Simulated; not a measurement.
Input (MP2/def2-TZVP):

Input:
```yaml
crystal:
  periodic: [false, false, false]
  atoms:
    - {symbol: C, position_ang: [-0.99068060, 0.19143410, -0.16200049]}
    - {symbol: S, position_ang: [0.56573450, -0.10931967, 0.09251142]}
    - {symbol: H, position_ang: [-1.32804142, 1.00501434, -0.80207335]}
    - {symbol: H, position_ang: [-1.77962703, -0.40450423, 0.29389360]}
basis:
  gaussian:
    orbitals: def2-TZVP
magnetization: {spin_polarized: false}
correlation: {method: mp2, electrons: outside_noble_gas}
relax: {f_tol: 0.003, max_steps: 100}
```

Output:

```
WARN dft: RAYON_NUM_THREADS=1 ignored (pool sized by the plan → 1); use --threads N
Functional definition: HF
these checks for a lower state are left out or cut short: cluster_reference
integrals: 0.03 GiB planned
573 factors; integrals over basis functions are off by at most 3.1e-4 eV
mean field: 0.11 GiB planned
mean field evaluation 1: about -11878.5874 eV, gradient 1.3e1 eV
mean field evaluation 2: about -11878.5878 eV, gradient 1.3e1 eV
mean field evaluation 4: about -11879.1808 eV, gradient 1.1e0 eV
mean field evaluation 8: about -11879.1853 eV, gradient 2.7e-4 eV
mean field -11879.18530671 eV, -436.5520080205 hartree, gradient 2.2e-6 eV, S^2 0.000000; 0 other end points of the search recorded, 0 dependent functions left out; unrestricted orbitals would lower it
6 core orbitals not correlated
reference -11879.18530671 eV, -436.5520080205 hartree; 6, 6 occupied and 68, 68 virtual orbitals, 573 factors
densities: 0.10 GiB planned
second order -8.87838445 eV of doubles, -0.00000000 eV of singles
the calculation of the forces begins
relax step   1: F+E_penalty+E_count = -11888.06369115 eV  Δ(F+E_penalty+E_count) = +0.000e0 eV  max|allowed force component| = 1.866e-1 eV/Å  Δτ_max = 0.0000 Å  (38 SCF iters, accepted)
these checks for a lower state are left out or cut short: starts, cluster_reference, orbital_swaps, neighbouring_geometries, increment
integrals: 0.03 GiB planned
573 factors; integrals over basis functions are off by at most 3.1e-4 eV
mean field: 0.11 GiB planned
mean field evaluation 16: about -11879.1836 eV, gradient 5.1e-5 eV
mean field -11879.18355192 eV, -436.5519435334 hartree, gradient 1.4e-6 eV, S^2 0.000000; 0 other end points of the search recorded, 0 dependent functions left out; unrestricted orbitals would lower it
6 core orbitals not correlated
reference -11879.18355192 eV, -436.5519435334 hartree; 6, 6 occupied and 68, 68 virtual orbitals, 573 factors
densities: 0.10 GiB planned
second order -8.88050266 eV of doubles, -0.00000000 eV of singles
the calculation of the forces begins
relax step   2: F+E_penalty+E_count = -11888.06405458 eV  Δ(F+E_penalty+E_count) = -3.634e-4 eV  max|allowed force component| = 1.133e-1 eV/Å  Δτ_max = 0.0018 Å  (31 SCF iters, accepted)
these checks for a lower state are left out or cut short: starts, cluster_reference, orbital_swaps, neighbouring_geometries, increment
integrals: 0.03 GiB planned
573 factors; integrals over basis functions are off by at most 3.0e-4 eV
mean field: 0.11 GiB planned
mean field -11879.18160127 eV, -436.5518718482 hartree, gradient 1.7e-6 eV, S^2 0.000000; 0 other end points of the search recorded, 0 dependent functions left out; unrestricted orbitals would lower it
6 core orbitals not correlated
reference -11879.18160127 eV, -436.5518718482 hartree; 6, 6 occupied and 68, 68 virtual orbitals, 573 factors
densities: 0.10 GiB planned
second order -8.88261378 eV of doubles, -0.00000000 eV of singles
the calculation of the forces begins
relax step   3: F+E_penalty+E_count = -11888.06421505 eV  Δ(F+E_penalty+E_count) = -1.605e-4 eV  max|allowed force component| = 2.900e-3 eV/Å  Δτ_max = 0.0020 Å  (31 SCF iters, accepted)
these checks for a lower state are left out or cut short: cluster_reference
integrals: 0.03 GiB planned
573 factors; integrals over basis functions are off by at most 3.0e-4 eV
mean field: 0.11 GiB planned
mean field evaluation 32: about -11879.1812 eV, gradient 2.6e-2 eV
mean field -11879.18160127 eV, -436.5518718482 hartree, gradient 1.7e-6 eV, S^2 0.000000; 1 other end points of the search recorded, 0 dependent functions left out; unrestricted orbitals would lower it
6 core orbitals not correlated
reference -11879.18160127 eV, -436.5518718482 hartree; 6, 6 occupied and 68, 68 virtual orbitals, 573 factors
densities: 0.10 GiB planned
second order -8.88261378 eV of doubles, -0.00000000 eV of singles
the calculation of the forces begins
Total energy: -11888.06421505 eV, -436.8783018838 hartree
Atom 0 at    -0.993958     0.192067    -0.162536 Å, force    -0.002900     0.000560    -0.000474 eV/Å
Atom 1 at     0.566248    -0.109419     0.092595 Å, force    -0.001129     0.000218    -0.000185 eV/Å
Atom 2 at    -1.325833     1.007327    -0.803854 Å, force     0.001647    -0.001536     0.001221 eV/Å
Atom 3 at    -1.779072    -0.407351     0.296126 Å, force     0.002382     0.000758    -0.000563 eV/Å
Dipole moment:    -0.327480     0.063281    -0.053551 e Å
Checks for a lower state left out: cluster_reference
```
